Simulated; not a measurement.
Reactions of C2H2F4O (`FCOC(F)(F)F`).

Gas-phase electronic energies from the program, PBE0-D4/def2-TZVP geometries. CBS: MP2 limit from def2 TZ/QZ plus the TZ coupled-cluster correction, frozen cores. This one scheme is used for every species, atoms too. Open shells (•) are unrestricted, without spin–orbit coupling. Spin–orbit coupling would lower the free atoms: a little for C, F, O. Bonds to Se are less sure, by a few kJ/mol each and by 10 to 20 or more in all where they break to atoms, as the def2 sets lack core-valence functions. Scalar relativity is left out up to krypton. Each species was taken in one conformer, which may not be the lowest. Close contacts that the SMILES don't draw, and that count in the energies: Al···F 2.01 Å in `FC[Se][AlH2]`.

Order these by ΔE at CCSD(T)/CBS, lowest first. (An estimate is asked.)
A. `FCOC(F)(F)F` → `F[C](F)F`• + `[O]CF`•
B. `FCOC(F)(F)F` + `C[SeH]` → `C[Se]C(F)(F)F` + `OCF`
C. `FCOC(F)(F)F` → `[CH]F` + `OC(F)(F)F`
D. `FCOC(F)(F)F` + `[AlH2][SeH]` → `FC[Se][AlH2]` + `OC(F)(F)F`
E. `FCOC(F)(F)F` + `C=C` → `C=CCOC(F)(F)F` + H–F
F. `FCOC(F)(F)F` + `OB[SiH3]` → `FCOB[SiH3]` + `OC(F)(F)F`
G. `FCOC(F)(F)F` → 2 C• + 4 F• + 2 H• + O•
H. `FCOC(F)(F)F` + `CCO` → `CCOC(F)(F)F` + `OCF`

E (-10.3 kcal/mol), H (-6.4 kcal/mol), D (-3.6 kcal/mol), F (0.0 kcal/mol), B (+3.5 kcal/mol), C (+82.1 kcal/mol), A (+104.8 kcal/mol), G (+865.7 kcal/mol).

Largest T1 diagnostic: 0.021, for `[O]CF`•.

Wall times of runs on species here (2 to 13 atoms): PBE0-D4/def2-TZVP relaxation (17 runs), 0.76 to 61 s each on 2 to 4 threads, plus one NVIDIA H100 GPU for 2 of the runs; PBE0-D4/def2-TZVP vibrational analysis (15 runs), 1.2 s to 2.7 min each on 2 to 4 threads, plus one NVIDIA H100 GPU for one of the runs. They ran on various AMD EPYC and Arm Neoverse processors (where recorded). Some hosts and some GPUs were shared with other jobs. The program was a development build.
